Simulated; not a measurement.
Reaction (formal exchange of groups at the Sc–O bond): `[F][Sc]([O][SiH3])[O][SiH3]` + `OC(O)(O)Cl` → `[F][Sc]([Cl])[O][SiH3]` + `OC(O)(O)O[SiH3]`

Calculated with an electronic-structure code (gas phase, PBE0-D4/def2-TZVP geometries, no zero-point term in ΔE). CCSD(T)/CBS adds triple-zeta CCSD(T) − MP2 to the extrapolated MP2 energy (def2 sets, frozen cores). Functionals use def2-TZVPP. B3LYP here is the variant with VWN-RPA as its local correlation; programs differ in this. For Sc outer-core shells are correlated without core-valence functions, which leaves a few kJ/mol of doubt a bond. Scalar relativity is left out up to krypton. Each species was taken in one conformer, which may not be the lowest.

| level | ΔE (kJ/mol) |
| --- | --- |
| B3LYP | -37.3 |
| HF/def2-QZVPP | -66.3 |

(1) What does CCSD(T)/CBS give? (Best estimate.)

Largest T1 diagnostic among the species: 0.015.

Answers

(1) Computed: -42.7 kJ/mol. The listed levels differ from it by 5.4, -23.6 kJ/mol.

In def2-TZVPP, CCSD(T) changes the Hartree–Fock value by +18.6 kJ/mol (the triples alone add +3.7 kJ/mol) and MP2 changes it by +23.9 kJ/mol. From PBE to PBE0 (25 % exact exchange), in def2-TZVPP and without D4, ΔE moves by −12.9 kJ/mol.

CCSD(T)/CBS has its own doubt, a few kJ/mol and more with outer-core shells, so smaller differences from it don't rank the levels.

Wall times of runs on species here (8 to 12 atoms): PBE0-D4/def2-TZVPP single point (4 runs), 3 to 10 s each on 2 to 4 threads; PBE0-D4/def2-TZVP vibrational analysis (3 runs), 54 s to 2.5 min each on 2 threads, plus one NVIDIA H100 GPU for 2 of the runs. They ran on various AMD EPYC and Arm Neoverse processors (where recorded). Some hosts and some GPUs were shared, so the times are rough. The program was a development build.
